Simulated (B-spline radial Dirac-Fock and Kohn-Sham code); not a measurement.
Relativistic shifts of the levels of Fr³⁺

System: the Fr³⁺ ion in the configuration [Xe] 4f14 5d10 6s2 6p4.

Both columns are ΔSCF binding energies of the configuration average from an atomic code on a B-spline grid: non-relativistic Hartree-Fock with a point nucleus, and Dirac-Fock with a finite nucleus and the Coulomb interaction alone, averaged over the two j levels with weights 2j+1.

```csv
shell,Hartree-Fock (eV),Dirac-Fock (eV),shift (eV),shift (%)
1s,89990.0,101766.5,+11776.45,+13.09
2s,15546.0,18757.9,+3211.90,+20.66
2p,14983.7,16079.0,+1095.24,+7.31
3s,3892.6,4708.0,+815.40,+20.95
3p,3621.7,3930.9,+309.22,+8.54
3d,3121.3,3092.2,-29.10,-0.93
4s,984.1,1197.0,+212.87,+21.63
4p,861.0,935.9,+74.95,+8.71
4d,633.9,621.4,-12.49,-1.97
4f,320.5,290.3,-30.19,-9.42
5s,229.0,273.7,+44.66,+19.50
5d,99.95,93.74,-6.21,-6.21
6s,53.13,60.73,+7.60,+14.30
6p,40.35,41.48,+1.14,+2.82
```

Relativity binds 1s, 2s, 2p, 3s, 3p, 4s, 4p, 5s, 6s, 6p more strongly, among those listed most of all 4s in relative terms, and 3d, 4d, 4f, 5d more weakly, because the contracted s and p shells screen the nucleus better.

Values without a named source are computed, but for edge energies of neutral atoms, which are taken from tables.
